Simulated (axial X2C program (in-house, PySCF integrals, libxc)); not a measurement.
**AtF along the bond: PBE0, with spin–orbit coupling**

Calculated with an axial X2C code built on PySCF integrals. Two-component (2c) means X2C with spin–orbit coupling and atomic mean-field two-electron Coulomb and Gaunt terms. Basis: At dyall-cv3z [12s14p10d5f1g], F dyall-av3z [7s6p3d2f] (cores contracted in-house); Gaussian nuclei, density fitting, unrestricted open shells. Masses: At 209.987 u, F 18.998 u.

State: Ω = 0 (closed shell). Dipoles are positive if F is the positive end.

Results along the bond:

```csv
R (Å),μ (D),HOMO (eV),LUMO (eV)
1.788,-1.669,-6.45,-2.18
1.870,-2.153,-6.61,-2.59
1.932,-2.498,-6.73,-2.89
1.993,-2.830,-6.85,-3.18
2.055,-3.148,-6.97,-3.46
2.127,-3.502,-7.09,-3.77
2.199,-3.840,-7.21,-4.05
2.291,-4.248,-7.36,-4.38
2.404,-4.711,-7.52,-4.74
2.569,-5.317,-7.73,-5.18
```

The state is one determinant whose occupation by symmetry is held fixed; it was picked as the lowest of a PBE0 search that is not exhaustive. Closed shells are restricted here (equal orbitals for both partners); the stretched side of such a curve lies too high.

The run behind this (2 atoms in its input) took 8 s (wall time) on one thread of Arm Neoverse V1. The host was shared with other jobs, which can slow a run.
